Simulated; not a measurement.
Reactions of `C[SiH2][SiH2][SeH]`.

Program: an electronic-structure code. Geometries: PBE0-D4/def2-TZVP. ΔE: electronic, gas phase. CCSD(T)/CBS adds triple-zeta CCSD(T) − MP2 to the extrapolated MP2 energy (def2 sets, frozen cores). This one scheme is used for every species. Functionals use def2-TZVPP. Open shells (•) are unrestricted, without spin–orbit coupling. For As, Se outer-core shells are correlated without core-valence functions, which leaves a few kJ/mol of doubt a bond. Scalar relativity is left out up to krypton. One conformer a species, not always the lowest.

| reaction | ωB97M-V (eV) |
| --- | --- |
| `C[SiH2][SiH2][SeH]` + `N=CO` → `N=C(O)[SiH2][SeH]` + `C[SiH3]` | 0.26 |
| `C[SiH2][SiH2][SeH]` + H₂O → `O[SiH2][SiH2][SeH]` + CH₄ | -0.92 |
| `C[SiH2][SiH2][SeH]` → `C[SiH2]`• + `[SiH2][SeH]`• | 3.44 |
| `C[SiH2][SiH2][SeH]` + `N[SiH](N)O` → `CO[SiH](N)N` + `[SiH3][SiH2][SeH]` | 1.00 |
| `C[SiH2][SiH2][SeH]` + arsine → `C[SiH2][SiH2][AsH2]` + H₂Se | 0.32 |
| `C[SiH2][SiH2][SeH]` + `N[SiH3]` → `[SiH3]N[SiH2][SeH]` + `C[SiH3]` | -0.68 |
| `C[SiH2][SiH2][SeH]` + PH₃ → `C[SiH2]P` + `[SiH3][SeH]` | -0.17 |
| `C[SiH2][SiH2][SeH]` + `[AlH3]` → `C[SiH2][SiH2][AlH2]` + H₂Se | 0.55 |
| `C[SiH2][SiH2][SeH]` + HCl → `C[SiH2][SiH2]Cl` + H₂Se | -0.32 |
| `C[SiH2][SiH2][SeH]` + `BS` → `BS[SiH2][SiH2]C` + H₂Se | 0.13 |

Question: Give the CCSD(T)/CBS values in the same order. (Estimate.)

Answer: Computed: 0.30, -0.89, 3.45, 1.03, 0.32, -0.65, -0.16, 0.52, -0.27, 0.14 eV.

Largest T1 diagnostic: 0.015, for `BS`.

Wall-clock times of runs on species here (2 to 14 atoms): PBE0-D4/def2-TZVPP single point (26 runs), 0.2 to 15 s each on 2 to 4 threads, plus one NVIDIA H100 GPU for one of the runs; CCSD(T)/def2-TZVPP single point (26 runs), 0.25 s to 5 min each on 2 to 4 threads, plus one NVIDIA H100 GPU for 2 of the runs. They ran on various AMD EPYC, Arm Neoverse and Intel Xeon processors (where recorded). Some hosts and some GPUs were shared, and the program was a development build.
